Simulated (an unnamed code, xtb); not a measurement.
One start relaxed at several levels (xtb for GFN2-xTB, else the unnamed code in def2-SVP; the unnamed code runs unrestricted): [hexachlorodisiloxane]+ (intended: bonds 6 Cl–Si, 2 O–Si), reference geometry (rough parent molecule geometry).

```xyz
9

Cl    -0.8157     0.5094    -2.6931
Si    -0.4118     1.2687    -0.8908
Cl     0.9511     2.7232    -0.9673
Cl    -2.0724     1.8318     0.0661
O      0.2825     0.0815    -0.0232
Si     0.4618    -1.2543     0.8867
Cl    -0.7710    -2.6519     0.1675
Cl    -0.0056    -0.7463     2.7606
Cl     2.3812    -1.7622     0.6935
```
Charge +1, spin multiplicity 2.

PBE started from a stationary point reached with GFN2-xTB; PBE0 started from a stationary point reached with GFN2-xTB. Bonds are judged by distance (1.2 times the sum of covalent radii, 1.32 for bridging hydrogen, 1.5 where pieces are held stiffly; atoms across a flat four-ring of two O, N, S or halogen bridges, and doubly bridged s-block atoms, are not joined).

The multiplicity alone is fixed; the levels may sit in different spatial states.

| level | first stationary point | lowering from it (kcal/mol) | final structure | point group | Cl–Si bonds (Å) | O–Si bonds (Å) | lowest mode (cm⁻¹) | rough cost (core-s, shared machine) |
|---|---|---|---|---|---|---|---|---|
| GFN2-xTB | very flat minimum (lowest mode 2i cm⁻¹; its symmetry is not resolved) | 0.0 | same bonds | D3 | 2.004 to 2.005 | 1.629 | 2i | - |
| PBE | very flat minimum (lowest mode 4 cm⁻¹; its symmetry is not resolved) | 0.0 | same bonds | D3 | 2.050 | 1.643 | 4 | 900 (from a pre-relaxed start) |
| PBE0 | very flat minimum (lowest mode 9 cm⁻¹; its symmetry is not resolved) | 0.0 | same bonds | D3d | 2.031 | 1.627 | 9 | 2000 (from a pre-relaxed start) |

GFN2-xTB: Another start of this set ends 0.46 kcal/mol lower at this level (same bonds; that end against this one: Cl–Si 1.96/2.19 against 2.00 Å; sorted bond angles differing by up to 29°, perhaps another electronic state; Cs).
GFN2-xTB: This xTB method has no spin polarisation; the multiplicity only sets the occupations.
PBE, PBE0: At the end point <S²> = 0.75.
PBE0: Another start of this set ends 7.97 kcal/mol lower at this level (same bonds; that end against this one: Cl–Si 1.99/2.17 against 2.03 Å; sorted bond angles differing by up to 33°, perhaps another electronic state; C2v).
